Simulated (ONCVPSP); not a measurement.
**Scattering properties, ONCV potential for Fr**

francium (Fr), optimised norm-conserving Vanderbilt (ONCV), made with ONCVPSP 4.0.1 (PBE, scalar-relativistic). Core [Xe] 4f14 5d10, reference 6s2 6p6 7s1. Waves: 6s+7s: rc 3.05 bohr, ncon 4, nbas 8, qcut 3 1/bohr, 2 projectors; 6p: rc 2.65 bohr, ncon 4, nbas 8, qcut 6 1/bohr, 2 projectors, debl 1.6 Ha; d scattering state at 0.02 Ha: rc 3.30 bohr, ncon 3, nbas 6, qcut 3.4 1/bohr, 2 projectors, debl 2.9 Ha. Local part: polynomial inside 2.50 bohr (lpopt 4, dvloc0 0 Ha). Core correction: Teter function, fcfact 6, rcfact 1.8.

In the d channel the program set the typed energies aside and used 0.050, 2.950 Ha.

The phase is arctan(r·R′/R) of the radial function R(r), unwrapped; energies in Ha, scanned from -3 to 5 Ha. A pole is an energy at which the radial function vanishes at the test radius. The pseudo phase is shifted by a multiple of π to meet the all-electron one at the reference energy, and phase errors are pseudo minus all-electron; the curves can meet again beyond the range given. Levels narrower than the energy grid can be missing from the lists of poles. n/a: not evaluated, since a narrow level or a reset projector energy made the automatic matching unsafe.

```
channel  radius (bohr)  reference energy (Ha)  poles, all-electron      poles, pseudo  unbroken range about the reference energy with phases within 0.05 rad  phase error 1 Ha above the reference energy (rad)
      s           3.09                  -0.08          -0.96, 1.76  -0.96, 1.85, 3.61                                                              below 3.0                                             +0.007
      p           2.70                  -0.45           0.08, 4.06         0.08, 4.03                                                        the whole range                                             +0.000
      d           3.34                   0.05           0.63, 3.16         0.62, 3.16                                                                    n/a                                                n/a
```

Note: no bound ghost flagged; GHOST(+) flagged for s at 94.7 eV.

Phases in the d channel:

| E (Ha) | all-electron | pseudo |
| --- | --- | --- |
| -2.98 | 1.429 | -1.712 |
| -2.54 | 1.415 | -1.727 |
| -2.10 | -1.731 | -1.746 |
| -1.66 | -1.773 | -1.774 |
| -1.22 | -1.818 | -1.819 |
| -0.78 | -1.911 | -1.913 |
| -0.34 | -2.241 | -2.244 |
| 0.10 | -4.160 | -4.160 |
| 0.54 | -4.670 | -4.673 |
| 0.98 | -4.858 | -4.869 |
| 1.42 | -5.313 | -5.407 |
| 1.86 | -7.394 | -7.435 |
| 2.30 | -7.707 | -7.711 |
| 2.74 | -7.800 | -7.800 |
| 3.18 | -7.856 | -7.857 |
| 3.62 | -7.909 | -7.916 |
| 4.06 | -7.987 | -8.043 |
| 4.50 | -8.231 | -10.278 |
| 4.94 | -10.377 | -10.889 |

Run time: the ONCVPSP run behind this took 6.5 s (wall time) on one thread (processor not recorded).
